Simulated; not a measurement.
trans-NiCl2(en)2 (C₄H₁₆Cl₂N₄Ni), relaxed as a triplet with UKS r2SCAN-D4/def2-SVP, starting from the GFN2-xTB geometry. Force threshold 0.03 eV/Å.

Start:

```csv
atom,x (Å),y (Å),z (Å)
C1,-2.195,1.978,-0.104
C2,-1.740,1.819,-1.555
C3,2.510,-1.494,0.474
C4,1.426,-2.303,1.187
Cl5,-1.046,-1.630,-1.239
Cl6,1.045,1.631,1.237
N7,-1.928,0.723,0.597
N8,-0.326,1.448,-1.550
N9,1.889,-0.787,-0.645
N10,0.366,-1.384,1.596
Ni11,0.000,0.000,-0.001
H12,-2.562,-0.006,0.265
H13,-2.052,0.841,1.600
H14,-3.258,2.257,-0.070
H15,-1.604,2.763,0.376
H16,-2.300,1.004,-2.022
H17,-1.926,2.748,-2.113
H18,0.242,2.239,-1.243
H19,-0.029,1.164,-2.480
H20,1.618,-1.451,-1.372
H21,2.533,-0.106,-1.038
H22,3.324,-2.157,0.148
H23,2.913,-0.745,1.162
H24,0.995,-3.024,0.486
H25,1.860,-2.846,2.038
H26,0.697,-0.780,2.350
H27,-0.450,-1.901,1.916
```

```csv
step,energy (eV),largest force component (eV/Å),SCF passes
1,-76435.5182,0.666,22
2,-76435.6175,0.276,24
3,-76435.6424,0.036,24
4,-76435.6434,0.015,24
```

Force components are those of the run's own axes.

End:

| atom | x (Å) | y (Å) | z (Å) |
| --- | --- | --- | --- |
| C1 | -2.141 | 1.926 | -0.085 |
| C2 | -1.686 | 1.766 | -1.529 |
| C3 | 2.452 | -1.442 | 0.452 |
| C4 | 1.374 | -2.250 | 1.161 |
| Cl5 | -1.091 | -1.696 | -1.289 |
| Cl6 | 1.091 | 1.696 | 1.289 |
| N7 | -1.892 | 0.672 | 0.631 |
| N8 | -0.265 | 1.409 | -1.540 |
| N9 | 1.848 | -0.740 | -0.683 |
| N10 | 0.309 | -1.341 | 1.592 |
| Ni11 | 0.000 | 0.000 | 0.000 |
| H12 | -2.525 | -0.073 | 0.326 |
| H13 | -1.976 | 0.804 | 1.639 |
| H14 | -3.200 | 2.245 | -0.056 |
| H15 | -1.530 | 2.701 | 0.409 |
| H16 | -2.229 | 0.926 | -1.994 |
| H17 | -1.912 | 2.687 | -2.100 |
| H18 | 0.327 | 2.194 | -1.253 |
| H19 | 0.022 | 1.082 | -2.463 |
| H20 | 1.585 | -1.386 | -1.433 |
| H21 | 2.478 | -0.026 | -1.048 |
| H22 | 3.291 | -2.104 | 0.163 |
| H23 | 2.840 | -0.667 | 1.135 |
| H24 | 0.919 | -2.959 | 0.450 |
| H25 | 1.821 | -2.828 | 1.992 |
| H26 | 0.613 | -0.735 | 2.360 |
| H27 | -0.523 | -1.860 | 1.872 |

By distances, no bond broke or formed. The bond that changes most is Cl5–Ni11, from 2.30 to 2.39 Å (atoms count from 1).

No frequencies were taken in this run, so the end may be a saddle point.

It took 21 s on 2 threads of AMD EPYC 7R13 on a shared host and a share (18 GiB) of an NVIDIA H100 80GB HBM3, peak host memory 0.95 GiB.
